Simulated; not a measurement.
ClO, charge +1, triplet, geometry from GFN2-xTB (a state made from the parent by changing its charge; the spin is typed, not shown lowest).

The program was given this input:
Input:
```yaml
crystal:
  periodic: [false, false, false]
  atoms:
    - {symbol: Cl, position_ang: [-0.00000000, -0.00000000, -0.46314092]}
    - {symbol: O, position_ang: [0.00000000, 0.00000000, 0.98417445]}
basis:
  gaussian:
    orbitals: cc-pVDZ
hamiltonian:
  xc: b3lyp5
total_charge: 1
magnetization: {spin_polarized: true, initial_magnetization: 2}
```

Problem. Predict the total energy from B3LYP5/cc-pVDZ.

Solution. -534.8232 Eh

Problem. What number of basis functions does B3LYP5/cc-pVDZ give?

Solution. 32
